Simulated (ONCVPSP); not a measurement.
**Cutoff test, At, ONCV**

- Element: astatine
- Generator: ONCVPSP 4.0.1
- Type: optimised norm-conserving Vanderbilt (ONCV)
- Functional: PW91
- Relativity: scalar-relativistic
- Frozen core: [Xe] 4f14
- Valence charge: 17
- Reference configuration: 5d10 6s2 6p4.75 (charge +0.25)
- Partial waves: 6s: rc 1.55 bohr, ncon 4, nbas 8, qcut 3.5 1/bohr, 2 projectors, debl 1 Ha; 6p: rc 2.30 bohr, ncon 4, nbas 7, qcut 4 1/bohr, 3 projectors, debl 0.8 Ha; 5d: rc 1.85 bohr, ncon 4, nbas 9, qcut 7 1/bohr, 2 projectors, debl 3.5 Ha
- Local potential: polynomial inside 1.25 bohr (lpopt 5, dvloc0 0 Ha)
- Core correction: Teter function, parameters optimised by the program

Problem. For each optimised wave give the share of its norm inside rc, the residual kinetic energy above qcut (Ha) and the cutoffs (Ha) for errors of 10, 1, 0.1 and 0.01 mHa per electron.

Solution.

```csv
wave,norm inside rc,residual KE,10 mHa,1 mHa,0.1 mHa,0.01 mHa
6s,0.270,8.5e-03,6.0,25.3,70.5,99.8
s projector 2,0.077,8.7e-03,6.0,8.8,29.8,69.5
6p,0.429,4.2e-04,4.4,7.1,17.1,26.6
p projector 2,0.192,5.8e-04,4.8,7.4,14.2,35.3
p projector 3,0.111,1.3e-03,5.5,9.1,25.2,43.0
5d,0.945,1.8e-04,18.8,22.2,31.0,87.5
d projector 2,0.155,4.9e-04,19.2,23.3,39.2,105.3
```

The occupied waves need 25 Ha and 71 Ha for 1 and 0.1 mHa. Note: ghosts flagged at negative energy: s at -154.3 eV; GHOST(+) flagged for p at 21.0 eV. A true bound ghost makes a file unfit for plane-wave use.

Cost: the ONCVPSP run behind this needed 9.2 s of wall time on one thread (processor not recorded). The command was `oncvpsp.x < At.dat > At.out`.
